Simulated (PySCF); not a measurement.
C$_{3}$H$_{5}$N (charge 0, multiplicity 1)

Computed with B3LYP-D3(BJ)/def2-TZVP (PySCF). In this run the bonds changed from the drawn structure [CH2]C([CH2])=N.

```yaml
HOMO: -6.88 eV
dipole_moment: 2.32 D
LUMO: -0.55 eV
HOMO–LUMO gap: 6.33 eV
total_energy: -172.0856 Ha
cost: about 28 core-seconds (a rough figure)
```

Bond lengths (Å): C1–C2 1.467, C1–C3 1.555, C1–H5 1.084, C1–H6 1.084, C2–C3 1.456, C2–N4 1.255, C3–H7 1.084, C3–H8 1.084, N4–H9 1.023. Angles (°): C2–C1–C3 57.5, C2–C1–H5 118.9, C2–C1–H6 118.9, C3–C1–H5 117.6, C3–C1–H6 117.7, H5–C1–H6 114.6, C1–C2–C3 64.3, C1–C2–N4 151.2, C3–C2–N4 144.5, C1–C3–C2 58.2, C1–C3–H7 117.5, C1–C3–H8 117.5, C2–C3–H7 118.7, C2–C3–H8 118.7, H7–C3–H8 114.6, C2–N4–H9 110.8.
Charge 0, spin multiplicity 1.
